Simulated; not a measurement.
A nudged elastic band was laid between two geometries of C₂H₄BN (8 atoms, charge 0, multiplicity 1).

Computed with an electronic-structure code, RKS PBE-D4/def2-SVP.

```json
{
 "movable images": "5",
 "climbing image": "yes",
 "spring": "5.0 eV/Å²",
 "optimiser": "quadratic models (default)",
 "start path": "through a guess of the saddle point",
 "force threshold": "0.03 eV/Å",
 "iteration limit": "60",
 "end points": "relaxed"
}
```

Initial state:

```xyz
8
Properties=species:S:1:pos:R:3
C 0.261 1.140 -0.185
C -0.104 -0.268 0.081
N -1.049 -0.817 0.830
B -0.184 -1.726 0.117
H 0.205 1.341 -1.275
H -0.399 1.845 0.361
H 1.318 1.314 0.104
H 0.044 -2.887 -0.090
```

Final state:

```xyz
8
Properties=species:S:1:pos:R:3
C 0.255 1.151 -0.109
C -0.098 -0.283 -0.035
N -0.959 -1.025 -0.717
B -0.195 -1.701 0.304
H -0.340 1.681 -0.880
H 0.100 1.627 0.880
H 1.337 1.256 -0.333
H -0.009 -2.762 0.835
```

Problem. What changes between the two ends?

Solution. No bond is made or broken. The dihedral H6–C1–C2–N3 goes from 0 to 123°. The two ends are copies of one structure, up to a mirror image or an exchange of like atoms.

Problem. Give the energies along the band, and the barrier.

Solution. The forces met the threshold. The highest image is number 3 of 0 to 6, 0.5 kcal/mol above the ends, which have the same energy within 2 meV. A vibrational analysis at the climbing image gives one clearly imaginary mode, 111i cm⁻¹: a first-order saddle point.

```
image  path coordinate (Å)  energy (kcal/mol)  dihedral H6–C1–C2–N3 (°)
    0                 0.00                0.0                         0
    1                 0.38                0.1                        19
    2                 0.76                0.3                        38
    3                 1.14                0.5                        58
    4                 1.53                0.3                        79
    5                 1.92                0.1                       101
    6                 2.30                0.0                       123
```

Problem. What is the geometry of the highest image?

Solution. 
```xyz
8
Properties=species:S:1:pos:R:3
C 0.309 1.132 -0.165
C -0.094 -0.280 0.031
N -1.291 -0.841 0.136
B -0.156 -1.726 0.224
H -0.152 1.517 -1.099
H -0.101 1.747 0.663
H 1.405 1.267 -0.213
H 0.172 -2.872 0.367
```

Problem. What are the harmonic wavenumbers there?

Solution. 111i, 354, 376, 711, 774, 816, 945, 979, 1113, 1294, 1307, 1398, 1401, 1648, 2685, 2974, 3055, 3099 cm⁻¹.

Run time: 94 s on 1 thread of Arm Neoverse N1, with other jobs on the host, peak memory 0.13 GiB.
